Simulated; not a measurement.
Neutral roentgenium, configuration [Rn] 5f14 6d10 7s1 (a chosen configuration; the ground configuration is not known).

Calculated with a radial shooting solver on a logarithmic mesh with Libxc functionals: Dirac Kohn-Sham, AM05, spin-unpolarised, spherical densities, finite nucleus; Fermi nuclear charge, rms radius 6.05 fm (estimated from 0.836 A^(1/3) + 0.57 fm).

Energy parts (eV):
| part | energy |
|---|---|
| total | -1256531.19 |
| kinetic | 1774190.51 |
| electron-nucleus | -3462794.62 |
| Hartree | 450290.18 |
| exchange-correlation | -18217.25 |

Orbitals (lengths in bohr, moments of r in powers of bohr):
1s1/2: occ. 2; eigenvalue (eV) -186588.4; <r^2> 0.0001458
2s1/2: occ. 2; eigenvalue (eV) -37731.75; <r^2> 0.002072
2p1/2: occ. 2; eigenvalue (eV) -36776.81; <r^2> 0.001337
2p3/2: occ. 4; eigenvalue (eV) -26490.42; <r^2> 0.002485
3s1/2: occ. 2; eigenvalue (eV) -10073.22; <r^2> 0.01368
3p1/2: occ. 2; eigenvalue (eV) -9599.601; <r^2> 0.01194
3p3/2: occ. 4; eigenvalue (eV) -7119.030; <r^2> 0.01791
3d3/2: occ. 4; eigenvalue (eV) -6367.077; <r^2> 0.01311
3d5/2: occ. 6; eigenvalue (eV) -5937.750; <r^2> 0.01463
4s1/2: occ. 2; eigenvalue (eV) -2852.817; <r^2> 0.06161
4p1/2: occ. 2; eigenvalue (eV) -2620.559; <r^2> 0.05973
4p3/2: occ. 4; eigenvalue (eV) -1916.672; <r^2> 0.08394
4d3/2: occ. 4; eigenvalue (eV) -1552.451; <r^2> 0.07977
4d5/2: occ. 6; eigenvalue (eV) -1437.561; <r^2> 0.08669
4f5/2: occ. 6; eigenvalue (eV) -958.8609; <r^2> 0.07449
4f7/2: occ. 8; eigenvalue (eV) -925.1922; <r^2> 0.07753
5s1/2: occ. 2; eigenvalue (eV) -726.8077; <r^2> 0.2391
5p1/2: occ. 2; eigenvalue (eV) -623.2704; <r^2> 0.2482
5p3/2: occ. 4; eigenvalue (eV) -422.7691; <r^2> 0.3462
5d3/2: occ. 4; eigenvalue (eV) -271.3768; <r^2> 0.3930
5d5/2: occ. 6; eigenvalue (eV) -242.8450; <r^2> 0.4284
6s1/2: occ. 2; eigenvalue (eV) -124.8994; <r^2> 1.015
6p1/2: occ. 2; eigenvalue (eV) -88.2882; <r^2> 1.170
5f5/2: occ. 6; eigenvalue (eV) -65.4439; <r^2> 0.6105
5f7/2: occ. 8; eigenvalue (eV) -59.6095; <r^2> 0.6416
6p3/2: occ. 4; eigenvalue (eV) -48.1756; <r^2> 1.801
7s1/2: occ. 1; eigenvalue (eV) -8.3823; <r^2> 7.507
6d3/2: occ. 4; eigenvalue (eV) -8.1843; <r^2> 3.634
6d5/2: occ. 6; eigenvalue (eV) -5.4354; <r^2> 4.484

The highest occupied level is 6d5/2 at -5.435 eV. The electron density at the nucleus is 3.188e+07 e/bohr^3. Summed over all electrons, <r^2> = 78.58 bohr^2, which gives a Langevin (diamagnetic) susceptibility term of -62.2 x 10^-6 cm^3/mol.

The run behind this took 0.28 s (wall time) on one thread of Arm Neoverse N1. The host was shared with other jobs.
